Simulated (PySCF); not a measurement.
**C2H11GeNSi**

The system: C2H11GeNSi, a small molecule; neutral, singlet. The structure, one conformer, was relaxed in the gas phase by PBE0-D3(BJ)/def2-SVP. No frequency run checks that it is a minimum.

SMILES: [CH3][GeH]([CH3])[NH][SiH3]

Coordinates in Å:
```
Ge1    -0.130    0.991   -0.192
C2      0.860    0.538   -1.810
C3     -1.981    0.398   -0.335
N4      0.660    0.187    1.275
Si5     0.827   -1.506    1.580
H6     -0.047    2.508    0.092
H7      0.407    1.017   -2.692
H8      0.851   -0.551   -1.966
H9      1.905    0.870   -1.727
H10    -2.016   -0.692   -0.479
H11    -2.535    0.646    0.582
H12    -2.480    0.877   -1.190
H13     1.071    0.832    1.941
H14     2.255   -1.941    1.726
H15     0.235   -2.219    0.405
H16     0.114   -1.967    2.816
```

Shieldings: GIAO PBE0/pcSseg-1. Shifts are against computed references at the same level: C TMS (σ 184.4 ppm), H TMS (σ 31.27 ppm), Si TMS (σ 352.0 ppm). Core levels by delta-SCF with SCAN, pcX-2 on the ionised atom and pcseg-1 elsewhere, spin-free X2C (2p3/2 is the spin-free 2p value less a third of a first-order spin-orbit splitting); from the vacuum level, for chosen atoms.

(1) Give the NMR and core-level values of the distinct atoms.

(2) By CAM-B3LYP/def2-SVPD (TDDFT singlets, Tamm-Dancoff triplets, ionisation by delta-SCF), where does absorption start, and what does vertical ionisation take?

Results:

(1) 
```tsv
atoms	bonded to	σ (ppm)	δ (ppm)	core level (eV)
Ge1	2 C + 1 N + 1 H	1321.0	-	-
C2	1 Ge + 3 H	183.7	0.7	1s 290.03
C3	1 Ge + 3 H	184.4	0.0	1s 290.05
N4	1 Ge + 1 Si + 1 H	265.9	-	1s 403.63
Si5	1 N + 3 H	408.8	-56.8	2p3/2 106.70
H6	1 Ge	26.51	4.76	-
H7 H8 H9	1 C	30.95	0.32	-
H10 H11 H12	1 C	30.92	0.34	-
H13	1 N	32.00	-0.73	-
H14 H15 H16	1 Si	26.59	4.68	-
```

Values are those of this one static structure, with the three H of a rotating XH3 group averaged; atoms that internal rotation interchanges would show their mean in an NMR spectrum.

(2) The lowest singlet lies at 6.04 eV (f 0.014), the strongest of the first 6 at 7.54 eV (f 0.055), the lowest triplet at 5.69 eV; vertical ionisation takes 8.95 eV.

Shieldings and excitations lack spin-orbit coupling, which matters at and next to atoms heavier than Zn.

Run times: 3 timed runs behind this (inputs of 16 atoms) needed 24 to 70 s of wall time each, on one thread of Intel Xeon Platinum 8375C. Among them: PBE0/pcSseg-1 NMR shielding, 24 s; TDDFT CAM-B3LYP/def2-SVPD, 70 s. This isn't a like-for-like benchmark. The hosts were shared with other jobs.
